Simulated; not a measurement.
The numbers below are computed, except where a source is named.
Ds III, configuration [Rn] 5f14 6d6 7s1 7p1 (not the ground configuration).

Code: a radial shooting solver on a logarithmic mesh with Libxc functionals. Model: scalar-relativistic Kohn-Sham, PBE, spin-polarised, spherical densities, finite nucleus; open shells are filled with parallel spins first (spin-orbit coupling, left out, can overturn this in heavy ions); Fermi nuclear charge, rms radius 6.05 fm (estimated from 0.836 A^(1/3) + 0.57 fm).

Energy parts (eV):
total: -1215611.59
kinetic: 1583817.20
electron-nucleus: -3214704.19
Hartree: 433192.00
exchange-correlation: -17916.60

Orbitals (lengths in bohr, moments of r in powers of bohr):
orbital,occ.,eigenvalue (eV),<r>,<r^2>,<r^4>
1s up,1,-182944.7,0.01016,0.0001500,6.990e-08
1s down,1,-182944.7,0.01016,0.0001500,6.990e-08
2s up,1,-36924.63,0.04262,0.002185,8.617e-06
2s down,1,-36924.47,0.04262,0.002185,8.617e-06
2p up,3,-28114.65,0.04255,0.002232,0.00001009
2p down,3,-28114.50,0.04255,0.002232,0.00001009
3s up,1,-9858.653,0.1111,0.01419,0.0003060
3s down,1,-9858.582,0.1111,0.01419,0.0003059
3p up,3,-7501.486,0.1202,0.01680,0.0004420
3p down,3,-7501.414,0.1202,0.01680,0.0004420
3d up,5,-6012.330,0.1107,0.01431,0.0003550
3d down,5,-6012.212,0.1107,0.01431,0.0003550
4s up,1,-2798.742,0.2371,0.06346,0.005734
4s down,1,-2798.598,0.2371,0.06346,0.005734
4p up,3,-2035.374,0.2647,0.07953,0.009133
4p down,3,-2035.243,0.2647,0.07953,0.009132
4d up,5,-1468.410,0.2733,0.08579,0.01112
4d down,5,-1468.255,0.2733,0.08579,0.01112
4f up,7,-933.8946,0.2601,0.07802,0.01026
4f down,7,-933.7464,0.2601,0.07802,0.01026
5s up,1,-726.0899,0.4699,0.2469,0.08448
5s down,1,-725.7602,0.4699,0.2469,0.08450
5p up,3,-473.7086,0.5419,0.3294,0.1527
5p down,3,-473.4174,0.5419,0.3294,0.1526
5d up,5,-269.4162,0.6138,0.4267,0.2675
5d down,5,-269.1171,0.6135,0.4261,0.2664
5f up,7,-82.2809,0.7521,0.6606,0.7474
5f down,7,-81.6884,0.7479,0.6520,0.7209
6s up,1,-144.8372,0.9747,1.058,1.574
6s down,1,-143.5867,0.9695,1.047,1.535
6p up,3,-79.3520,1.220,1.664,4.010
6p down,3,-77.0065,1.208,1.633,3.861
6d up,5,-30.2458,1.709,3.327,17.58
6d down,1,-26.8567,1.706,3.331,18.00
7s up,1,-29.2007,2.279,5.781,47.91
7s down,0,-25.8420,2.320,6.006,52.34
7p up,1,-16.8666,3.074,10.56,162.5
7p down,0,-14.3643,3.180,11.31,188.3

The highest occupied level is 7p up at -16.867 eV. The configuration is held as typed, so some empty levels lie below it. The electron density at the nucleus is 3.363e+07 e/bohr^3 (large components only).

Cost: the calculation behind this took 0.48 s (wall time) on one thread (processor not recorded).
